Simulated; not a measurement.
Consider the redistribution: `C[Se][Ti]([OH])([F])[F]` + `N=C[SeH]` → `C[Se]C=N` + `[OH][Ti]([F])([F])[SeH]`.

Gas-phase electronic energies from the program, PBE0-D4/def2-TZVP geometries. CCSD(T)/CBS adds triple-zeta CCSD(T) − MP2 to the extrapolated MP2 energy (def2 sets, frozen cores). DFT in def2-TZVPP. For Se, Ti outer-core shells are correlated without core-valence functions, which leaves a few kJ/mol of doubt a bond. Scalar relativity is left out up to krypton. Each species was taken in one conformer, which may not be the lowest.

| level | ΔE (eV) |
| --- | --- |
| ωB97M-V | -0.08 |
| HF/def2-TZVPP | -0.11 |
| CCSD(T)/def2-TZVPP | -0.06 |
| MP2/CBS(def2) | -0.05 |

Problem. What does CCSD(T)/CBS give? (An estimate is asked.)

Solution. Computed: -0.05 eV. The listed levels differ from it by -0.03, -0.06, -0.01, 0.00 eV.

Largest T1 diagnostic among the species: 0.023, so the coupled-cluster value is less sure than usual.

In def2-TZVPP, CCSD(T) changes the Hartree–Fock value by +0.05 eV (the triples alone add +0.01 eV) and MP2 changes it by +0.05 eV.

CCSD(T)/CBS has its own doubt, a few kJ/mol and more with outer-core shells, so smaller differences from it don't rank the levels.

Wall-clock times of runs on species here: PBE0-D4/def2-TZVP vibrational analysis (2 runs), 45 to 93 s each. They ran on 2 to 4 threads of Arm Neoverse V2. Shared hosts; development build.
